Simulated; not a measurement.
Results of a calculation; reference values are marked as such.
Kinetic energies: the exact non-interacting value of the Kohn-Sham orbitals and orbital-free approximations, in hartree. Species: Cu [Ar] 3d10 4s1; Lr+ [Rn] 5f14 7s2; Li+ [He]. Level of theory: non-relativistic Kohn-Sham, exchange-only B88, spin-polarised, spherical densities, point nucleus (a radial shooting solver on a logarithmic mesh with Libxc functionals). Every spin shell is full or empty, so the densities are truly spherical. Functionals are evaluated on that one density, not self-consistently.

functional         Cu      Lr+      Li+
exact         1639.28  33558.1  7.23173
Thomas-Fermi   1533.4    32134   6.5072
TF + vW/9      1624.3    33346   7.3107
TF + vW/5      1697.1    34316   7.9535
LC94           1636.8    33572   7.2832
revAPBEK       1642.4    33617   7.3402
Perdew 92      1624.5    33348   7.3123
LKT            2026.6    38417   11.597
PG1            1946.0    37336   11.051

Cost: 3 timed runs behind this needed 0.07 to 0.39 s of wall time each, on one thread (processor not recorded).
